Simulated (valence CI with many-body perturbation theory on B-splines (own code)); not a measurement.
Hyperfine factors and g values of Lv³⁵⁺

Calculated by relativistic CI+MBPT: three valence electrons over a frozen Dirac-Fock core [Xe] 4f14 5d10, radial functions for each j: 7 s, 7 p, 7 d, 7 f, 4 g, 2 h, with the one-electron correlation potential Σ1 (screened to all orders), the two-electron term Σ2, the three-electron term Σ3, Breit, model QED; selected single and double excitations, second order for the rest, scaled by the run's own slope (own B-spline code, finite nucleus).

No measured spectrum was set against this ion. As an estimate, large intervals hold to a few tenths of a per cent, small ones and those within an open d or f shell to about a per cent. Excitations out of the core, of the other parity, are not computed and may begin above about 176 eV (a cautious bound); beyond it only levels of the ground parity were kept, without lifetimes. The start configuration was taken from a lighter ion of the sequence.

A/g_I is the dipole constant over the nuclear g factor μ/I (μ in nuclear magnetons, uniformly magnetised nucleus), B/Q the quadrupole constant per barn. Both hold the static response of the core; the bare values leave it out. Large factors of s and p1/2 electrons are usually good to 5 to 10 %; those of open d and f shells near neutrality can be off by tens of per cent, and small factors of p3/2, d and f electrons come from cancelling terms and can be off by a factor of two or in sign, in half-filled shells by more. B is blank for J = 1/2, where it vanishes, and for nearly pure S terms. Energies count from the lowest level.

Levels are named by their leading jj configuration (3d3/2^4 stands for four electrons in 3d with j = 3/2), which in mixed levels can hold well under half, so a name can repeat and another be missing. Letters in brackets count levels of one name in rising energy.

| Level | E (cm⁻¹) | g | A/g_I (MHz) | A/g_I bare | B/Q (MHz/b) | B/Q bare |
| --- | --- | --- | --- | --- | --- | --- |
| (5f5/2^3) J=9/2 | 0.0 | 0.817 | 7940 | 7520 | 941 | 794 |
| (5f5/2^3) J=3/2 | 29188 | 0.806 | 7900 | 7340 | -486 | -430 |
| (5f5/2^3) J=5/2 | 48979 | 0.806 | 8180 | 7550 | 657 | 525 |
| (5f5/2^2 5f7/2) J=11/2 [a] | 83834 | 0.980 | 5000 | 5750 | 3280 | 2260 |
| (5f5/2^2 5f7/2) J=9/2 [a] | 99782 | 0.996 | 4700 | 5830 | -2980 | -2320 |
| (5f5/2^2 5f7/2) J=5/2 [a] | 110070 | 0.998 | 4670 | 5410 | -6300 | -4770 |
| (5f5/2^2 5f7/2) J=3/2 [a] | 110770 | 1.262 | -134 | 2980 | -3510 | -2870 |
| (5f5/2^2 5f7/2) J=13/2 | 111410 | 1.003 | 4580 | 5730 | 10800 | 7760 |
| (5f5/2^2 5f7/2) J=7/2 [a] | 112710 | 0.987 | 4880 | 5890 | -7120 | -5320 |
| (5f5/2^2 5f7/2) J=7/2 [b] | 125400 | 1.071 | 3370 | 4600 | 3360 | 2160 |
| (5f5/2^2 5f7/2) J=15/2 | 126180 | 1.018 | 4250 | 5650 | 18500 | 13200 |
| (5f5/2^2 5f7/2) J=5/2 [b] | 133620 | 1.093 | 2990 | 4840 | 6990 | 5320 |
| (5f5/2^2 5f7/2) J=1/2 | 134280 | 0.227 | 18400 | 15800 |  |  |
| (5f5/2^2 5f7/2) J=3/2 [b] | 134430 | 1.050 | 3810 | 5510 | 2270 | 1900 |
| (5f5/2^2 5f7/2) J=11/2 [b] | 136910 | 1.038 | 3900 | 5210 | 7450 | 4960 |
| (5f5/2^2 5f7/2) J=9/2 [b] | 147630 | 1.068 | 3380 | 4890 | 8060 | 5590 |
| (5f5/2 5f7/2^2) J=13/2 [a] | 180700 | 1.052 | 3740 | 4750 | 7240 | 5150 |
| (5f5/2^2 5f7/2) J=7/2 [c] | 190780 | 1.225 | 541 | 3430 | 15000 | 10700 |
| (5f5/2 5f7/2^2) J=9/2 [a] | 196100 | 1.073 | 3330 | 4920 | -4830 | -3440 |
| (5f5/2 5f7/2^2) J=15/2 | 201060 | 1.079 | 3210 | 4700 | 13300 | 9350 |
| (5f5/2 5f7/2^2) J=7/2 [a] | 201710 | 1.078 | 3240 | 4600 | -5620 | -4110 |
| (5f5/2 5f7/2^2) J=11/2 [a] | 201730 | 1.098 | 2870 | 4240 | 1530 | 722 |
| (5f5/2 5f7/2^2) J=3/2 [a] | 204780 | 1.284 | -441 | 1820 | -1400 | -864 |
| (5f5/2^2 6s) J=7/2 | 211370 | 0.706 | -322000 | -307000 | 8410 | 6570 |
| (5f5/2 5f7/2^2) J=5/2 [a] | 214770 | 1.175 | 1600 | 3670 | -7470 | -5560 |
| (5f5/2 5f7/2^2) J=9/2 [b] | 215210 | 1.102 | 2850 | 4040 | 4970 | 3510 |
| (5f5/2 5f7/2^2) J=1/2 | 221950 | 0.428 | 16000 | 13400 |  |  |
| (5f5/2^2 6s) J=9/2 | 222120 | 0.982 | 325000 | 311000 | 8860 | 6940 |
| (5f5/2 5f7/2^2) J=11/2 [b] | 223500 | 1.087 | 3060 | 4800 | 2260 | 1540 |
| (5f5/2 5f7/2^2) J=13/2 [b] | 226660 | 1.052 | 3720 | 5080 | 9120 | 6860 |
| (5f5/2^2 6s) J=3/2 | 230480 | 0.531 | -584000 | -558000 | -3770 | -2900 |
| (5f5/2 5f7/2^2) J=3/2 [b] | 230700 | 1.003 | 4500 | 5450 | 6450 | 4520 |
| (5f5/2 5f7/2^2) J=17/2 | 231060 | 1.055 | 3630 | 4910 | 24500 | 17800 |
| (5f5/2 5f7/2^2) J=5/2 [b] | 236110 | 0.977 | 5100 | 6310 | -765 | -340 |
| (5f5/2^2 6s) J=5/2 | 238250 | 1.060 | 582000 | 556000 | -5550 | -4270 |
| (5f5/2 5f7/2^2) J=7/2 [b] | 244990 | 1.161 | 1850 | 2660 | 17100 | 12500 |
| (5f5/2 5f7/2^2) J=9/2 [c] | 255420 | 1.073 | 3340 | 5090 | 4010 | 3130 |
| (5f5/2 5f7/2^2) J=7/2 [c] | 265180 | 1.054 | 3550 | 5410 | 4780 | 3520 |
| (5f5/2^2 6s) J=1/2 | 283840 | 2.199 | 2890000 | 2760000 |  |  |
| (5f7/2^3) J=15/2 | 285120 | 1.100 | 2880 | 4010 | 11000 | 7950 |

Cost: the calculation behind this needed 1.8 min of wall time on one thread of Intel Xeon at 2.3 GHz. The host was shared with other jobs, which can slow a run.
